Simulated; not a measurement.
**Nudged elastic band run: AlClFH4N2**

Input:

```yaml
crystal:
  periodic: [false, false, false]
  atoms:
    - { symbol: Al, position_ang: [0.038405, -0.094433, 0.770592] }
    - { symbol: F, position_ang: [0.243009, -1.589299, 1.480348] }
    - { symbol: "N", position_ang: [1.279742, 0.150016, -0.586877] }
    - { symbol: H, position_ang: [1.44538, 1.050541, -1.057293] }
    - { symbol: H, position_ang: [1.622239, -0.6237, -1.173619] }
    - { symbol: "N", position_ang: [-1.30232, -0.167266, -0.510221] }
    - { symbol: H, position_ang: [-1.481377, -1.005054, -1.08137] }
    - { symbol: H, position_ang: [-1.707787, 0.663138, -0.963757] }
    - { symbol: Cl, position_ang: [-0.137291, 1.61606, 1.982197] }
magnetization:
  spin_polarized: true
  initial_magnetization: 1
basis:
  gaussian: { orbitals: def2-SVP }
hamiltonian:
  xc: lda
neb:
  order_check: false
  images: 7
  f_tol: 0.05
  max_iterations: 60
  final_atoms:
    - { symbol: Al, position_ang: [0.0385456, -0.0956306, 0.76860822] }
    - { symbol: F, position_ang: [0.24837231, -1.59054997, 1.4748587] }
    - { symbol: "N", position_ang: [1.28196265, 0.15445959, -0.58482605] }
    - { symbol: H, position_ang: [1.64308076, -0.61622766, -1.16440195] }
    - { symbol: H, position_ang: [1.43134155, 1.05404306, -1.06208741] }
    - { symbol: "N", position_ang: [-1.30412939, -0.17134747, -0.50838127] }
    - { symbol: H, position_ang: [-1.50103945, -1.01202821, -1.06941786] }
    - { symbol: H, position_ang: [-1.6953104, 0.66051705, -0.97137574] }
    - { symbol: Cl, position_ang: [-0.14282364, 1.61676721, 1.97702335] }
  initial_path:
    images:
      - { positions_ang: [[0.038405, -0.094433, 0.770592], [0.243009, -1.589299, 1.480348], [1.279742, 0.150016, -0.586877], [1.44538, 1.050541, -1.057293], [1.622239, -0.6237, -1.173619], [-1.30232, -0.167266, -0.510221], [-1.481377, -1.005054, -1.08137], [-1.707787, 0.663138, -0.963757], [-0.137291, 1.61606, 1.982197]] }
      - { positions_ang: [[0.02912136, -0.06638961, 0.57763028], [0.18743886, -1.11961275, 1.59014239], [1.36882079, 0.14348971, -0.69076774], [1.64164518, 0.60217513, -1.0780103], [1.7027449, -0.2054334, -1.23457847], [-1.38993342, -0.21478303, -0.60792785], [-1.6592491, -1.0637903, -0.97881061], [-1.78731589, 0.57691629, -1.12974869], [-0.09327268, 1.34743097, 2.412071]] }
      - { positions_ang: [[0.01983773, -0.03834622, 0.38466856], [0.13186873, -0.64992649, 1.69993678], [1.45789958, 0.13696342, -0.79465848], [1.83791035, 0.15380926, -1.0987276], [1.7832508, 0.21283319, -1.29553794], [-1.47754683, -0.26230005, -0.7056347], [-1.83712121, -1.12252661, -0.87625123], [-1.86684479, 0.49069457, -1.29574039], [-0.04925437, 1.07880194, 2.84194499]] }
      - { positions_ang: [[0.01055409, -0.01030284, 0.19170684], [0.07629859, -0.18024024, 1.80973117], [1.54697838, 0.13043713, -0.89854922], [2.03417553, -0.29455661, -1.11944489], [1.8637567, 0.63109979, -1.35649741], [-1.56516025, -0.30981708, -0.80334155], [-2.01499331, -1.18126291, -0.77369184], [-1.94637368, 0.40447286, -1.46173208], [-0.00523605, 0.8101729, 3.27181899]] }
      - { positions_ang: [[0.00127045, 0.01774055, -0.00125488], [0.02072845, 0.28944602, 1.91952556], [1.63605717, 0.12391083, -1.00243996], [2.23044071, -0.74292249, -1.14016219], [1.9442626, 1.04936638, -1.41745689], [-1.65277366, -0.35733411, -0.90104839], [-2.19286541, -1.23999921, -0.67113246], [-2.02590258, 0.31825115, -1.62772377], [0.03878226, 0.54154387, 3.70169299]] }
      - { positions_ang: [[0.01058924, -0.01060223, 0.19121089], [0.07763942, -0.18055298, 1.80835885], [1.54753354, 0.13154802, -0.89803648], [2.08360072, -0.71124878, -1.14622213], [1.81603234, 1.05053555, -1.32861452], [-1.56561259, -0.31083745, -0.80288161], [-2.01990892, -1.18300646, -0.77070381], [-1.94325453, 0.40381762, -1.46363677], [-0.00661921, 0.81034971, 3.27052558]] }
      - { positions_ang: [[0.01990803, -0.03894502, 0.38367667], [0.13455038, -0.65055198, 1.69719213], [1.45900991, 0.13918521, -0.79363301], [1.93676074, -0.67957507, -1.15228207], [1.68780208, 1.05170472, -1.23977215], [-1.47845153, -0.26434079, -0.70471483], [-1.84695243, -1.12601371, -0.87027516], [-1.86060649, 0.4893841, -1.29954976], [-0.05202069, 1.07915554, 2.83935817]] }
      - { positions_ang: [[0.02922681, -0.06728781, 0.57614245], [0.19146135, -1.12055098, 1.58602542], [1.37048628, 0.1468224, -0.68922953], [1.78992075, -0.64790137, -1.15834201], [1.55957182, 1.05287389, -1.15092978], [-1.39129046, -0.21784413, -0.60654805], [-1.67399594, -1.06902096, -0.96984651], [-1.77795844, 0.57495058, -1.13546275], [-0.09742217, 1.34796138, 2.40819076]] }
      - { positions_ang: [[0.0385456, -0.0956306, 0.76860822], [0.24837231, -1.59054997, 1.4748587], [1.28196265, 0.15445959, -0.58482605], [1.64308076, -0.61622766, -1.16440195], [1.43134155, 1.05404306, -1.06208741], [-1.30412939, -0.17134747, -0.50838127], [-1.50103945, -1.01202821, -1.06941786], [-1.6953104, 0.66051705, -0.97137574], [-0.14282364, 1.61676721, 1.97702335]] }
```

Run as:

```bash
$ dft run input.yaml --threads 4 --pin off --max-ram 5120MiB --backend cpu --events-out ev --progress --plain --runs-dir out
```

Output, in part (warnings, iteration lines):

```
NEB end point (image 0): max|allowed force component| = 2.229e-2 eV/Å (the criterion of neb.relax_end_points is 1.000e-2)
NEB end point (image 8): max|allowed force component| = 1.530e-2 eV/Å (the criterion of neb.relax_end_points is 1.000e-2)
NEB iter   1: max|band force component| = 3.082e2 eV/Å  barrier→ = 75.3255 eV  barrier← = 75.3254 eV  Δτ_max = 0.1986 Å  (1150 SCF iters)
NEB iter   2: max|band force component| = 7.036e8 eV/Å  barrier→ = 166099.0752 eV  barrier← = 166099.0751 eV  Δτ_max = 0.0973 Å  (456 SCF iters)
NEB iter   3: max|band force component| = 1.223e4 eV/Å  barrier→ = 409.9583 eV  barrier← = 409.9582 eV  Δτ_max = 0.0492 Å  (454 SCF iters)
NEB iter   4: max|band force component| = 2.676e4 eV/Å  barrier→ = 596.8207 eV  barrier← = 596.8206 eV  Δτ_max = 0.0199 Å  (443 SCF iters)
NEB iter   5: max|band force component| = 1.303e4 eV/Å  barrier→ = 466.9848 eV  barrier← = 466.9847 eV  Δτ_max = 0.0076 Å  (430 SCF iters)
NEB iter   6: max|band force component| = 1.213e4 eV/Å  barrier→ = 459.5447 eV  barrier← = 459.5446 eV  Δτ_max = 0.0038 Å  (420 SCF iters)
NEB iter   7: max|band force component| = 1.012e4 eV/Å  barrier→ = 434.1746 eV  barrier← = 434.1745 eV  Δτ_max = 0.0019 Å  (391 SCF iters)
NEB iter   8: max|band force component| = 1.011e4 eV/Å  barrier→ = 429.7810 eV  barrier← = 429.7809 eV  Δτ_max = 0.0010 Å  (366 SCF iters)
NEB iter   9: max|band force component| = 9.528e3 eV/Å  barrier→ = 415.4060 eV  barrier← = 415.4059 eV  Δτ_max = 0.0019 Å  (356 SCF iters)
NEB iter  10: max|band force component| = 9.299e3 eV/Å  barrier→ = 410.1166 eV  barrier← = 410.1165 eV  Δτ_max = 0.0038 Å  (359 SCF iters)
NEB iter  11: max|band force component| = 6.760e3 eV/Å  barrier→ = 344.1184 eV  barrier← = 344.1183 eV  Δτ_max = 0.0076 Å  (411 SCF iters)
NEB iter  12: max|band force component| = 5.704e3 eV/Å  barrier→ = 314.4120 eV  barrier← = 314.4119 eV  Δτ_max = 0.0153 Å  (427 SCF iters)
NEB iter  13: max|band force component| = 3.618e3 eV/Å  barrier→ = 246.7293 eV  barrier← = 246.7292 eV  Δτ_max = 0.0307 Å  (412 SCF iters)
NEB iter  14: max|band force component| = 2.663e3 eV/Å  barrier→ = 174.8263 eV  barrier← = 174.8262 eV  Δτ_max = 0.0306 Å  (423 SCF iters)
NEB iter  15: max|band force component| = 1.809e3 eV/Å  barrier→ = 136.4899 eV  barrier← = 136.4898 eV  Δτ_max = 0.0603 Å  (422 SCF iters)
NEB iter  16: max|band force component| = 7.555e2 eV/Å  barrier→ = 97.5044 eV  barrier← = 97.5042 eV  Δτ_max = 0.0834 Å  (450 SCF iters)
NEB iter  17: max|band force component| = 8.219e2 eV/Å  barrier→ = 109.7597 eV  barrier← = 109.7596 eV  Δτ_max = 0.0422 Å  (470 SCF iters)
NEB iter  18: max|band force component| = 4.133e2 eV/Å  barrier→ = 77.6191 eV  barrier← = 77.6190 eV  Δτ_max = 0.0846 Å  (401 SCF iters)
NEB iter  19: max|band force component| = 2.381e2 eV/Å  barrier→ = 58.6026 eV  barrier← = 58.6025 eV  Δτ_max = 0.1631 Å  (391 SCF iters)
NEB iter  20: max|band force component| = 1.934e2 eV/Å  barrier→ = 42.9753 eV  barrier← = 42.9752 eV  Δτ_max = 0.0830 Å  (450 SCF iters)
NEB iter  21: max|band force component| = 1.386e2 eV/Å  barrier→ = 30.6912 eV  barrier← = 30.6911 eV  Δτ_max = 0.0416 Å  (386 SCF iters)
NEB iter  22: max|band force component| = 9.234e1 eV/Å  barrier→ = 25.6027 eV  barrier← = 25.6026 eV  Δτ_max = 0.0207 Å  (363 SCF iters)
NEB iter  23: max|band force component| = 7.652e1 eV/Å  barrier→ = 22.6894 eV  barrier← = 22.6893 eV  Δτ_max = 0.0416 Å  (372 SCF iters)
NEB iter  24: max|band force component| = 4.752e1 eV/Å  barrier→ = 17.0565 eV  barrier← = 17.0564 eV  Δτ_max = 0.0834 Å  (395 SCF iters)
NEB iter  25: max|band force component| = 3.008e1 eV/Å  barrier→ = 12.4858 eV  barrier← = 12.4857 eV  Δτ_max = 0.1683 Å  (430 SCF iters)
NEB iter  26: max|band force component| = 1.389e1 eV/Å  barrier→ = 7.6280 eV  barrier← = 7.6279 eV  Δτ_max = 0.2000 Å  (418 SCF iters)
NEB iter  27: max|band force component| = 7.603e0 eV/Å  barrier→ = 4.9474 eV  barrier← = 4.9473 eV  Δτ_max = 0.2000 Å  (332 SCF iters)
NEB iter  28: max|band force component| = 4.389e0 eV/Å  barrier→ = 3.6881 eV  barrier← = 3.6880 eV  Δτ_max = 0.2000 Å  (310 SCF iters)
NEB iter  29: max|band force component| = 4.861e0 eV/Å  barrier→ = 3.2597 eV  barrier← = 3.2596 eV  Δτ_max = 0.1022 Å  (317 SCF iters)
NEB iter  30: max|band force component| = 4.394e0 eV/Å  barrier→ = 2.6660 eV  barrier← = 2.6659 eV  Δτ_max = 0.1010 Å  (303 SCF iters)
NEB iter  31: max|band force component| = 3.002e0 eV/Å  barrier→ = 1.8091 eV  barrier← = 1.8090 eV  Δτ_max = 0.1973 Å  (292 SCF iters)
NEB iter  32: max|band force component| = 4.490e0 eV/Å  barrier→ = 1.2465 eV  barrier← = 1.2464 eV  Δτ_max = 0.0981 Å  (293 SCF iters)
NEB iter  33: max|band force component| = 2.970e0 eV/Å  barrier→ = 1.2094 eV  barrier← = 1.2092 eV  Δτ_max = 0.1985 Å  (271 SCF iters)
NEB iter  34: max|band force component| = 3.139e0 eV/Å  barrier→ = 0.9369 eV  barrier← = 0.9368 eV  Δτ_max = 0.1975 Å  (296 SCF iters)
NEB iter  35: max|band force component| = 2.819e0 eV/Å  barrier→ = 0.6353 eV  barrier← = 0.6352 eV  Δτ_max = 0.1865 Å  (287 SCF iters)
NEB iter  36: max|band force component| = 3.067e0 eV/Å  barrier→ = 0.4448 eV  barrier← = 0.4447 eV  Δτ_max = 0.1977 Å  (279 SCF iters)
NEB iter  37: max|band force component| = 2.007e0 eV/Å  barrier→ = 0.5014 eV  barrier← = 0.5013 eV  Δτ_max = 0.1988 Å  (276 SCF iters)
NEB iter  38: max|band force component| = 1.244e0 eV/Å  barrier→ = 0.5219 eV  barrier← = 0.5218 eV  Δτ_max = 0.1964 Å  (280 SCF iters)
NEB iter  39: max|band force component| = 1.385e0 eV/Å  barrier→ = 0.5401 eV  barrier← = 0.5400 eV  Δτ_max = 0.1995 Å  (273 SCF iters)
NEB iter  40: max|band force component| = 1.378e0 eV/Å  barrier→ = 0.5609 eV  barrier← = 0.5608 eV  Δτ_max = 0.1975 Å  (278 SCF iters)
NEB iter  41: max|band force component| = 1.342e0 eV/Å  barrier→ = 0.5893 eV  barrier← = 0.5892 eV  Δτ_max = 0.1987 Å  (285 SCF iters)
NEB iter  42: max|band force component| = 1.116e0 eV/Å  barrier→ = 0.5865 eV  barrier← = 0.5864 eV  Δτ_max = 0.2000 Å  (273 SCF iters)
NEB iter  43: max|band force component| = 7.870e-1 eV/Å  barrier→ = 0.5717 eV  barrier← = 0.5716 eV  Δτ_max = 0.1991 Å  (277 SCF iters)
NEB iter  44: max|band force component| = 6.528e-1 eV/Å  barrier→ = 0.5365 eV  barrier← = 0.5364 eV  Δτ_max = 0.1987 Å  (273 SCF iters)
NEB iter  45: max|band force component| = 4.596e-1 eV/Å  barrier→ = 0.5141 eV  barrier← = 0.5140 eV  CI = image 2  Δτ_max = 0.1995 Å  (284 SCF iters)
NEB iter  46: max|band force component| = 3.893e-1 eV/Å  barrier→ = 0.4949 eV  barrier← = 0.4948 eV  CI = image 2  Δτ_max = 0.2000 Å  (276 SCF iters)
NEB iter  47: max|band force component| = 3.984e-1 eV/Å  barrier→ = 0.4823 eV  barrier← = 0.4822 eV  CI = image 2  Δτ_max = 0.1010 Å  (271 SCF iters)
NEB iter  48: max|band force component| = 3.348e-1 eV/Å  barrier→ = 0.5029 eV  barrier← = 0.5028 eV  CI = image 2  Δτ_max = 0.1006 Å  (268 SCF iters)
NEB iter  49: max|band force component| = 3.605e-1 eV/Å  barrier→ = 0.5409 eV  barrier← = 0.5408 eV  CI = image 2  Δτ_max = 0.2000 Å  (268 SCF iters)
NEB iter  50: max|band force component| = 5.015e-1 eV/Å  barrier→ = 0.6148 eV  barrier← = 0.6147 eV  CI = image 2  Δτ_max = 0.1991 Å  (284 SCF iters)
NEB iter  51: max|band force component| = 4.785e-1 eV/Å  barrier→ = 0.6034 eV  barrier← = 0.6033 eV  CI = image 2  Δτ_max = 0.1974 Å  (281 SCF iters)
NEB iter  52: max|band force component| = 4.056e-1 eV/Å  barrier→ = 0.5773 eV  barrier← = 0.5772 eV  CI = image 2  Δτ_max = 0.1990 Å  (281 SCF iters)
NEB iter  53: max|band force component| = 3.696e-1 eV/Å  barrier→ = 0.5700 eV  barrier← = 0.5699 eV  CI = image 2  Δτ_max = 0.1969 Å  (275 SCF iters)
NEB iter  54: max|band force component| = 2.488e-1 eV/Å  barrier→ = 0.5652 eV  barrier← = 0.5651 eV  CI = image 2  Δτ_max = 0.0635 Å  (272 SCF iters)
NEB iter  55: max|band force component| = 8.355e-2 eV/Å  barrier→ = 0.5595 eV  barrier← = 0.5594 eV  CI = image 2  Δτ_max = 0.0902 Å  (253 SCF iters)
NEB iter  56: max|band force component| = 7.907e-2 eV/Å  barrier→ = 0.5488 eV  barrier← = 0.5487 eV  CI = image 2  Δτ_max = 0.1958 Å  (271 SCF iters)
NEB iter  57: max|band force component| = 1.743e-1 eV/Å  barrier→ = 0.5199 eV  barrier← = 0.5198 eV  CI = image 2  Δτ_max = 0.1001 Å  (268 SCF iters)
NEB iter  58: max|band force component| = 1.843e-1 eV/Å  barrier→ = 0.5078 eV  barrier← = 0.5077 eV  CI = image 2  Δτ_max = 0.1992 Å  (253 SCF iters)
NEB iter  59: max|band force component| = 1.366e-1 eV/Å  barrier→ = 0.5216 eV  barrier← = 0.5215 eV  CI = image 2  Δτ_max = 0.1968 Å  (240 SCF iters)
NEB iter  60: max|band force component| = 1.311e-1 eV/Å  barrier→ = 0.5470 eV  barrier← = 0.5469 eV  CI = image 2  Δτ_max = 0.0998 Å  (238 SCF iters)
Error: NEB band did not converge after 60 iterations: max|band force component| = 1.31e-1 eV/Å (threshold 5.0e-2); raise `neb.max_iterations` in a new run, which can start from the last band evaluated (`neb.initial_path`, with `crystal.atoms` and `neb.final_atoms` set to its first and last images), …
```

The run ended unconverged. The band didn't meet its force threshold, so its energies are provisional: the largest band force was still 0.13 eV/Å, and over the last iterations the top moved between 0.51 and 0.55 eV.

Final band:

```
image  path coordinate (Å)  energy (kcal/mol)
    0                 0.00                0.0
    1                 1.31                3.1
    2                 2.63               12.6
    3                 3.93                7.7
    4                 5.23                1.0
    5                 6.53                3.5
    6                 7.82                6.4
    7                 9.12                3.3
    8                10.42                0.0
```

The run took 6.6 min on 4 threads of Arm Neoverse V2, on a shared host, peak memory 0.24 GiB.
